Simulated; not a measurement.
A geometry optimisation was started from the structure below. [Si4]+, start arrangement: zigzag chain.

```xyz
4

Si    -0.5749     0.0000    -3.0010
Si     0.5749     0.0000    -1.0003
Si    -0.5749     0.0000     1.0003
Si     0.5749     0.0000     3.0010
```
Charge +1, spin multiplicity 2.

Q: What does the optimisation end at, by PBE-D3(BJ)/def2-TZVP, unrestricted?

A: After 10 energy evaluations the energy has fallen by 2.06 eV and the atoms rearrange to a network that is planar, 5 bonds (2 Si with 2 neighbours, 2 Si with 3 neighbours). Against the start: Newly counted as bonds: Si1–Si3 (4.00 → 2.38 Å), Si2–Si4 (4.00 → 2.38 Å). The end point (D2h): minimum.

Final geometry:
Bonds (Å): Si1–Si2 2.382, Si1–Si3 2.384, Si2–Si3 2.288, Si2–Si4 2.384, Si3–Si4 2.382; angles (°): Si2–Si1–Si3 57.4, Si1–Si2–Si3 61.3, Si1–Si2–Si4 122.6, Si3–Si2–Si4 61.3, Si1–Si3–Si2 61.3, Si1–Si3–Si4 122.6, Si2–Si3–Si4 61.3, Si2–Si4–Si3 57.4.

Another start of this set ends 0.380 eV lower at this level (planar, 4 bonds (4 Si with 2 neighbours); D2h). At the end point <S²> = 0.76. The multiplicity was held at 2; other spin states were not compared, and one may lie lower. Bonds are judged by distance (1.2 times the sum of covalent radii, 1.32 for bridging hydrogen, 1.5 where pieces are held stiffly; atoms across a flat four-ring of two O, N, S or halogen bridges, and doubly bridged s-block atoms, are not joined).
